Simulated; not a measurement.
Results of a calculation; reference values are marked as such.
Ti III, 20 electrons, occupied as [Ar] 3d1 4s1 (not the ground configuration).

Code: a radial shooting solver on a logarithmic mesh with Libxc functionals. Model: scalar-relativistic Kohn-Sham, PBE, spin-polarised, spherical densities, finite nucleus; open shells are filled with parallel spins first; Fermi nuclear charge, rms radius 3.5921 fm.

Energy parts (hartree):
| part | energy |
|---|---|
| total | -852.66394 |
| kinetic | 859.90177 |
| electron-nucleus | -2011.04493 |
| Hartree | 339.81119 |
| exchange-correlation | -41.33197 |

Orbitals (lengths in bohr, moments of r in powers of bohr; <r^-3> diverges for s and p1/2; r(max) is where P^2 peaks):
1s up: occ. 1; eigenvalue (hartree) -179.7619; <1/r> 21.80; r(max) 0.04555
1s down: occ. 1; eigenvalue (hartree) -179.7602; <1/r> 21.80; r(max) 0.04555
2s up: occ. 1; eigenvalue (hartree) -20.59820; <1/r> 4.546; r(max) 0.2689
2s down: occ. 1; eigenvalue (hartree) -20.58370; <1/r> 4.548; r(max) 0.2689
2p up: occ. 3; eigenvalue (hartree) -17.18880; <r^-3> 264.4; <1/r> 4.448; r(max) 0.2196
2p down: occ. 3; eigenvalue (hartree) -17.17721; <r^-3> 264.6; <1/r> 4.450; r(max) 0.2196
3s up: occ. 1; eigenvalue (hartree) -3.13525; <1/r> 1.412; r(max) 0.8653
3s down: occ. 1; eigenvalue (hartree) -3.08962; <1/r> 1.413; r(max) 0.8655
3p up: occ. 3; eigenvalue (hartree) -2.25125; <r^-3> 31.60; <1/r> 1.288; r(max) 0.8945
3p down: occ. 3; eigenvalue (hartree) -2.20498; <r^-3> 31.64; <1/r> 1.289; r(max) 0.8945
3d up: occ. 1; eigenvalue (hartree) -0.93265; <r^-3> 2.458; <1/r> 0.9867; r(max) 0.9331
3d down: occ. 0; eigenvalue (hartree) -0.88272; <r^-3> 2.494; <1/r> 0.9933; r(max) 0.9315
4s up: occ. 1; eigenvalue (hartree) -0.72003; <1/r> 0.4744; r(max) 2.493

The highest occupied level is 4s up at -19.593 eV. The configuration is held as typed, so some empty levels lie below it. Summed over all electrons, <r^2> = 21.99 bohr^2, which gives a Langevin (diamagnetic) susceptibility term of -17.4 x 10^-6 cm^3/mol. The electron density at the nucleus is 8547 e/bohr^3 (large components only). The density falls to 0.001 e/bohr^3 at r = 3.86 bohr. The spin density at the nucleus is 6.082 e/bohr^3 (1s 0.059, 2s -0.317, 3s 0.011, 4s 6.329). Spin moment in Bohr magnetons: 2.

The calculation behind this took 0.15 s of wall time on one thread (processor not recorded).
